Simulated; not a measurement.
Reaction (ligand exchange at the Si–C bond): `[SiH3]C([SiH3])(Cl)Cl` + `NN[SiH3]` → `NN([SiH3])[SiH3]` + `[SiH3]C(Cl)Cl`

Computed with an electronic-structure code on PBE0-D4/def2-TZVP structures; ΔE is electronic, products minus reactants. CCSD(T)/CBS is the MP2 limit (def2-TZVPP, def2-QZVPP) plus CCSD(T) − MP2 in def2-TZVPP, frozen cores. DFT in def2-TZVPP. B3LYP here is the variant with VWN-RPA as its local correlation; programs differ in this. One conformer a species, not always the lowest.

`[SiH3]C([SiH3])(Cl)Cl`:

```xyz
11

Si    0.556    1.540    0.123
C     0.580   -0.344   -0.097
Si   -1.105   -1.214   -0.031
Cl    1.304   -0.691   -1.698
Cl    1.592   -1.027    1.212
H     1.949    2.035    0.042
H    -0.279    2.121   -0.958
H    -0.041    1.843    1.447
H    -1.716   -0.937    1.292
H    -0.885   -2.667   -0.221
H    -1.955   -0.659   -1.113
```

`NN[SiH3]`:

Cartesian coordinates in Å:
```
N 0.975 0.001 -1.290
N -0.276 -0.234 -0.691
Si -0.593 0.030 0.973
H 1.296 0.943 -1.098
H 1.662 -0.652 -0.930
H -0.995 -0.402 -1.372
H -0.316 1.438 1.386
H 0.273 -0.835 1.822
H -2.026 -0.289 1.200
```

`NN([SiH3])[SiH3]`:

Z-matrix (Å, degrees):
```
Si
N 1 1.727
H 1 1.483 2 108.9
H 1 1.491 2 110.2 3 -121.1
H 1 1.491 2 110.2 3 121.1
Si 2 1.730 1 132.2 3 0.0
N 2 1.433 1 117.6 3 -180.0
H 6 1.487 2 111.2 1 -119.5
H 6 1.487 2 106.8 1 0.1
H 6 1.487 2 111.2 1 119.7
H 7 1.015 2 109.9 1 -59.6
H 7 1.015 2 109.9 1 59.6
```

`[SiH3]C(Cl)Cl`:

Z-matrix (Å, degrees):
```
Si
C 1 1.897
H 1 1.484 2 108.3
H 1 1.484 2 108.3 3 119.6
H 1 1.480 2 107.7 3 -120.2
Cl 2 1.776 1 109.4 3 -178.5
Cl 2 1.776 1 109.4 3 59.0
H 2 1.088 1 113.4 3 -59.7
```

| level | ΔE (kcal/mol) |
| --- | --- |
| B3LYP-D4 | -13.6 |
| B3LYP | -14.7 |
| CCSD(T)/def2-TZVPP | -14.0 |
| HF/def2-QZVPP | -17.5 |

Q: What does CCSD(T)/CBS give? (Best estimate.)

A: The calculation gave: -13.5 kcal/mol. The listed levels differ from it by -0.1, -1.2, -0.5, -4.0 kcal/mol.

Largest T1 diagnostic among the species: 0.011.

In def2-TZVPP, CCSD(T) changes the Hartree–Fock value by +3.3 kcal/mol (the triples alone add +0.6 kcal/mol) and MP2 changes it by +3.6 kcal/mol. The D4 term adds +1.1 kcal/mol with B3LYP and +0.6 kcal/mol with PBE0; it sums over pairs of atoms, weighted by their polarisabilities, and B3LYP, whose exchange is more repulsive, gets the larger term.

CCSD(T)/CBS has its own doubt, a few kJ/mol and more with outer-core shells, so smaller differences from it don't rank the levels.

Wall times of runs on species here (8 to 12 atoms): PBE0-D4/def2-TZVPP single point (4 runs), 1.6 to 5.5 s each; B3LYP-D4/def2-TZVPP single point (4 runs), 1.9 to 8 s each; MP2/def2-QZVPP single point (4 runs), 10 to 32 s each; PBE0-D4/def2-TZVP relaxation (4 runs), 16 to 35 s each; CCSD(T)/def2-TZVPP single point (4 runs), 17 s to 4 min each; PBE0-D4/def2-TZVP vibrational analysis (3 runs), 46 to 92 s each. They ran on 2 to 4 threads of various Arm Neoverse and Intel Xeon processors (where recorded). Some hosts were shared, so the times are rough. The program was a development build.
